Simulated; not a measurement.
The program was given this input:
Input:
```yaml
crystal:
  periodic: [false, false, false]
  atoms:
    - {symbol: S, position_ang: [0.10558214, -0.00190789, 0.04613646]}
    - {symbol: H, position_ang: [-0.31822157, 0.99705449, -0.76565970]}
    - {symbol: H, position_ang: [-0.35082551, -0.98045104, -0.77282250]}
    - {symbol: H, position_ang: [-1.02026722, 0.01392277, 0.80029891]}
basis:
  gaussian:
    orbitals: STO-3G
total_charge: 1
magnetization: {spin_polarized: false}
correlation: {method: ccsd_t}
```

### Question
Predict the T1 diagnostic from CCSD(T)/STO-3G run with an electronic-structure code.

### Answer
0.006

### Question
Give the coupled-cluster correlation energy (without the perturbative part) at the level CCSD(T)/STO-3G.

### Answer
-0.0627 Eh

### Question
What number of basis functions does CCSD(T)/STO-3G give?

### Answer
12

### Question
Give the total energy at the level CCSD(T)/STO-3G.

### Answer
-394.7287 Eh

### Question
Estimate the MP2 correlation energy that CCSD(T)/STO-3G returns for this input.

### Answer
-0.0424 Eh
